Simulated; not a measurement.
Reactions of CH$_{7}$NOSi$_{2}$ (`N[SiH2][SiH2]C=O`).

Program: an electronic-structure code. Geometries: PBE0-D4/def2-TZVP. ΔE: electronic, gas phase. CCSD(T)/CBS adds triple-zeta CCSD(T) − MP2 to the extrapolated MP2 energy (def2 sets, frozen cores). This one scheme is used for every species, atoms too. For atomizations the MP2-based limit and the directly extrapolated one differ by several kJ/mol either way, and by 10 to 25 for some Ge, Se and Sn compounds, so smaller differences from it don't rank the levels. DFT in def2-TZVPP. Open shells (•) are unrestricted, without spin–orbit coupling. Spin–orbit coupling would lower the free atoms: a little for C, O, Si. Bonds to Br are less sure, by a few kJ/mol each and by 10 to 20 or more in all where they break to atoms, as the def2 sets lack core-valence functions. Scalar relativity is left out up to krypton. Each species was taken in one conformer, which may not be the lowest.

| reaction | B2PLYP (kJ/mol) | CCSD/CBS(def2) (kJ/mol) | ωB97M-V (kJ/mol) | HF/CBS(def2) (kJ/mol) | CCSD(T)/CBS(def2) (kJ/mol) |
| --- | --- | --- | --- | --- | --- |
| `N[SiH2][SiH2]C=O` + HBr → `O=C[SiH2]Br` + `N[SiH3]` | -98 | -99 | -98 | -114 | -96 |
| `N[SiH2][SiH2]C=O` → `N=C([SiH3])O[SiH3]` | -49 | -45 | -51 | -57 | -46 |
| `N[SiH2][SiH2]C=O` + HCl → `O=C[SiH2]Cl` + `N[SiH3]` | -101 | -99 | -101 | -119 | -96 |
| `N[SiH2][SiH2]C=O` + H₂ → `N[SiH2][SiH3]` + `C=O` | -42 | -44 | -38 | -66 | -38 |
| `N[SiH2][SiH2]C=O` → `N[SiH2]C1O[SiH2]1` | -36 | -43 | -46 | -18 | -45 |
| `N[SiH2][SiH2]C=O` → `C=N[SiH2][SiH2]O` | -88 | -91 | -86 | -94 | -90 |
| `N[SiH2][SiH2]C=O` → `N[SiH2]C=O` + `[SiH2]` | 219 | 219 | 216 | 197 | 225 |
| `N[SiH2][SiH2]C=O` → C• + 7 H• + N• + O• + 2 Si• | 4066 | 4054 | 4125 | 2908 | 4117 |
| `N[SiH2][SiH2]C=O` + H–F → `O=C[SiH2][SiH2]F` + NH₃ | -87 | -84 | -85 | -99 | -82 |
| `N[SiH2][SiH2]C=O` + CH₃SH → `CS[SiH2][SiH2]N` + `C=O` | -72 | -79 | -78 | -71 | -80 |

Largest T1 diagnostic: 0.015, for `C=O`.

Wall-clock times of runs on species here (2 to 14 atoms): B97M-V/def2-TZVPP single point (16 runs), 0.15 to 15 s each on 2 to 4 threads; CCSD(T)/def2-TZVPP single point (19 runs), 0.1 s to 4.2 min each on 2 to 4 threads, plus one NVIDIA H100 GPU for 2 of the runs; PBE0-D4/def2-TZVP vibrational analysis (15 runs), 0.15 s to 10 min each on 2 to 4 threads; PBE0-D4/def2-TZVP relaxation (19 runs), 0.15 to 92 s each on 2 to 4 threads, plus one NVIDIA H100 GPU for one of the runs. They ran on various AMD EPYC, Arm Neoverse and Intel Xeon processors (where recorded). Some hosts and some GPUs were shared, and the program was a development build.
